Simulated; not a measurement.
All-electron atom: neutral scandium in [Ar] 3d(up 0.625, down 0.375) 4s2 (fractional occupations, a model configuration). Method: scalar-relativistic Kohn-Sham, r2SCAN, spin-polarised, spherical densities, finite nucleus; meta-GGA in the generalised Kohn-Sham scheme; Fermi nuclear charge, rms radius 3.5459 fm; computed with a radial shooting solver on a logarithmic mesh with Libxc functionals.

Normalised radial functions P(r) = r R(r), r in bohr:

| r | 3s down | 3d up |
|---|---|---|
| 0.01069 | 0.1727 | 0.0001 |
| 0.01403 | 0.2095 | 0.0001 |
| 0.01841 | 0.2477 | 0.0003 |
| 0.02417 | 0.2822 | 0.0005 |
| 0.03172 | 0.3051 | 0.0012 |
| 0.04164 | 0.3042 | 0.0025 |
| 0.05466 | 0.2642 | 0.0051 |
| 0.07174 | 0.1699 | 0.0104 |
| 0.09417 | 0.0137 | 0.0205 |
| 0.1236 | -0.1934 | 0.0391 |
| 0.1622 | -0.4061 | 0.0713 |
| 0.2113 | -0.5407 | 0.1218 |
| 0.2773 | -0.5094 | 0.1993 |
| 0.364 | -0.2430 | 0.3046 |
| 0.4777 | 0.2220 | 0.4311 |
| 0.6271 | 0.7277 | 0.5634 |
| 0.8231 | 1.0428 | 0.6706 |
| 1.08 | 1.0229 | 0.7152 |
| 1.418 | 0.7346 | 0.6809 |
| 1.861 | 0.3849 | 0.5818 |
| 2.443 | 0.1402 | 0.4554 |
| 3.207 | 0.0351 | 0.3284 |
| 4.209 | 0.0056 | 0.2112 |
| 5.525 | 0.0005 | 0.1134 |
| 7.252 | 0.0000 | 0.0474 |
| 9.519 | 0.0000 | 0.0145 |
| 12.49 | 0.0000 | 0.0031 |

3s down: eigenvalue -57.022 eV, 2 radial nodes at r = 0.0960, 0.424 bohr, <r> = 1.08 bohr, 90 % of the charge inside 1.61 bohr. 3d up: eigenvalue -3.121 eV, 0 radial nodes, <r> = 1.87 bohr, 90 % of the charge inside 3.40 bohr.

Time and hardware: the run behind this needed 0.15 s of wall time on one thread (processor not recorded).
